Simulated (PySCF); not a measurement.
# CH6Ge2O2

CH6Ge2O2 is a carbene (divalent C1, bonded to 2 O), neutral, singlet. The structure, one conformer, was relaxed in the gas phase by PBE0-D3(BJ)/def2-SVP. No frequency run checks that it is a minimum.

SMILES: [GeH3][O][C][O][GeH3]

```
atom   x (Å)   y (Å)   z (Å)
  C1   0.006  -0.943   0.864
  O2   0.182  -1.787  -0.094
 Ge3   0.303  -1.207  -1.872
  O4  -0.061   0.287   0.366
 Ge5  -0.311   1.520   1.706
  H6  -1.007  -0.535  -2.297
  H7   0.497  -2.557  -2.572
  H8   1.526  -0.301  -2.048
  H9  -1.638   1.204   2.398
 H10   0.898   1.451   2.642
 H11  -0.363   2.837   0.918
```

Shieldings: GIAO PBE0/pcSseg-1. Shifts are against computed references at the same level: C TMS (σ 184.4 ppm), H TMS (σ 31.27 ppm). Core levels by delta-SCF with SCAN, pcX-2 on the ionised atom and pcseg-1 elsewhere, spin-free X2C; from the vacuum level, for chosen atoms.

Give the NMR and core-level values of the distinct atoms.


```json
{"atoms": "C1", "bonded to": "2 O", "σ (ppm)": "-121.6", "δ (ppm)": "306.0", "core level (eV)": "1s 293.05"}
{"atoms": "O2", "bonded to": "1 C + 1 Ge", "σ (ppm)": "33.5", "δ (ppm)": "-", "core level (eV)": "1s 538.49"}
{"atoms": "Ge3", "bonded to": "1 O + 3 H", "σ (ppm)": "1473.6", "δ (ppm)": "-", "core level (eV)": "-"}
{"atoms": "O4", "bonded to": "1 C + 1 Ge", "σ (ppm)": "4.9", "δ (ppm)": "-", "core level (eV)": "1s 538.46"}
{"atoms": "Ge5", "bonded to": "1 O + 3 H", "σ (ppm)": "1418.8", "δ (ppm)": "-", "core level (eV)": "-"}
{"atoms": "H6 H7 H8", "bonded to": "1 Ge", "σ (ppm)": "26.25", "δ (ppm)": "5.02", "core level (eV)": "-"}
{"atoms": "H9 H10 H11", "bonded to": "1 Ge", "σ (ppm)": "25.93", "δ (ppm)": "5.34", "core level (eV)": "-"}
```

Values are those of this one static structure, with the three H of a rotating XH3 group averaged; atoms that internal rotation interchanges would show their mean in an NMR spectrum.

The core-hole state of C1 is spin-contaminated (⟨S²⟩ 0.80 against 0.75 for a pure doublet), so that value and differences from it are less sure.

By CAM-B3LYP/def2-SVPD (TDDFT singlets, Tamm-Dancoff triplets, ionisation by delta-SCF), where does absorption start, and what does vertical ionisation take?

The lowest singlet lies at 4.56 eV (f 0.013), the strongest of the first 6 at 5.82 eV (f 0.158), the lowest triplet at 2.86 eV; vertical ionisation takes 8.51 eV.

Shieldings and excitations lack spin-orbit coupling, which matters at and next to atoms heavier than Zn.
